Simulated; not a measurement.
A set of 12 reactions (redistribution), with CCSD(T)/CBS values in kJ/mol:

```tsv
reaction	ΔE
`CCB(F)Br` + `[CH3][Ti]([F])([F])[F]` → `CCB(C)F` + `[F][Ti]([F])([F])[Br]`	-80.3
`[SiH3]C[SiH2][TeH]` + `[BH2][AlH][CH2][SiH3]` → `[SiH3][CH2][AlH][TeH]` + `B[SiH2]C[SiH3]`	-72.2
`F[CH]([SiH3])[AlH][SH]` + `[F][AlH][Br]` → `[SH][AlH][Br]` + `[F][AlH][CH](F)[SiH3]`	1.8
`[NH]=[W](=[NH])([F])[Cl]` + `C[S][Al]([CH3])[F]` → `[NH]=[W](=[NH])([F])[F]` + `C[S][Al]([CH3])[Cl]`	28.6
`[CH3][Ti]([Cl])([Cl])[Cl]` + `C[Se]B(O)O` → `C[Se][Ti]([Cl])([Cl])[Cl]` + `CB(O)O`	-69.3
`C[O][Ge][Cl]` + `CC[SiH2]O` → `[CH3][Ge][Cl]` + `COC[SiH2]O`	162.1
`[OH][Ga]([OH])[SeH]` + `O[SiH2]C=S` → `S=C[SiH2][SeH]` + `[OH][Ga]([OH])[OH]`	81.3
`C[CH](C)[MgH]` + `[SiH3][SiH2]BCl` → `C[CH](C)[Mg][Cl]` + `B[SiH2][SiH3]`	-115.2
`CB[S][GeH3]` + `NB[SiH2][SiH3]` → `CBBN` + `[SiH3][SiH2][S][GeH3]`	49.4
`O[Si](F)([SiH3])S` + `[CH3][Al]([OH])[SiH2]O` → `C[Si](F)([SiH3])S` + `O[SiH2][Al]([OH])[OH]`	-44.1
`[OH][GeH]([F])[GeH3]` + `CB[NH][AlH2]` → `[CH3][GeH]([F])[GeH3]` + `OB[NH][AlH2]`	-78.0
`CCB(F)Br` + `C[Si](F)(F)Cl` → `CCB(Cl)Br` + `C[Si](F)(F)F`	-3.3
```

Isolated molecules relaxed with PBE0-D4/def2-TZVP; ΔE leaves out vibrations. CCSD(T)/CBS adds triple-zeta CCSD(T) − MP2 to the extrapolated MP2 energy (def2 sets, frozen cores). This one scheme is used for every species. DFT in def2-TZVPP. Elements past krypton have def2 core potentials. For Br, Ga, Ge, Mg, Se, Te, Ti, W outer-core shells are correlated without core-valence functions, which leaves a few kJ/mol of doubt a bond. Scalar relativity is left out up to krypton. One conformer a species, not always the lowest. Close contacts that the SMILES don't draw, and that count in the energies: H···Al 1.95 Å in `CB[NH][AlH2]`.

Q: Give the mean, mean absolute and largest difference (level minus CCSD(T)/CBS, kJ/mol) for: PBE-D4, ωB97X-V, ωB97M-V, B2PLYP, PBE, PBE0, MP2/def2-TZVPP, SCS-MP2/def2-TZVPP, CCSD/def2-TZVPP, CCSD(T)/def2-TZVPP, MP2/def2-QZVPP, HF/CBS(def2), MP2/CBS(def2), CCSD/CBS(def2). (Estimate.)

A: the program gave:
```csv
level,mean,mean absolute,largest
PBE-D4,0.3,6.9,18.1
ωB97X-V,0.7,4.8,-14.8
ωB97M-V,1.4,4.4,12.3
B2PLYP,-1.9,4.9,-16.6
PBE,0.4,6.9,14.6
PBE0,0.5,5.1,-11.4
MP2/def2-TZVPP,-1.2,5.7,-18.8
SCS-MP2/def2-TZVPP,-0.2,2.8,7.1
CCSD/def2-TZVPP,1.2,3.3,17.3
CCSD(T)/def2-TZVPP,0.0,2.4,6.9
MP2/def2-QZVPP,-1.2,4.9,-18.0
HF/CBS(def2),-0.8,10.1,31.8
MP2/CBS(def2),-1.2,4.9,-17.1
CCSD/CBS(def2),1.2,3.6,19.0
```

The largest T1 diagnostic in the set is 0.025, for `C[Se][Ti]([Cl])([Cl])[Cl]` (customary mark 0.02).

CCSD(T)/CBS is a level of theory with its own doubt, and the functionals carry their triple-zeta basis error, so these figures describe this set and don't rank the functionals.

Wall-clock times of runs on species here (4 to 13 atoms): PBE-D4/def2-TZVPP single point (47 runs), 0.55 to 17 s each on 2 to 4 threads, plus one NVIDIA H100 GPU for one of the runs; B97M-V/def2-TZVPP single point (32 runs), 1.6 to 36 s each on 2 to 4 threads, plus one NVIDIA H100 GPU for one of the runs; MP2/def2-QZVPP single point (45 runs), 2.8 to 64 s each on 2 to 4 threads, plus one NVIDIA H100 GPU for 4 of the runs; PBE0-D4/def2-TZVP vibrational analysis (32 runs), 14 s to 5.2 min each on 2 to 4 threads, plus one NVIDIA H100 GPU for 2 of the runs. They ran on various AMD EPYC, Arm Neoverse and Intel Xeon processors (where recorded). Some hosts and some GPUs were shared, so the times are rough. The program was a development build.
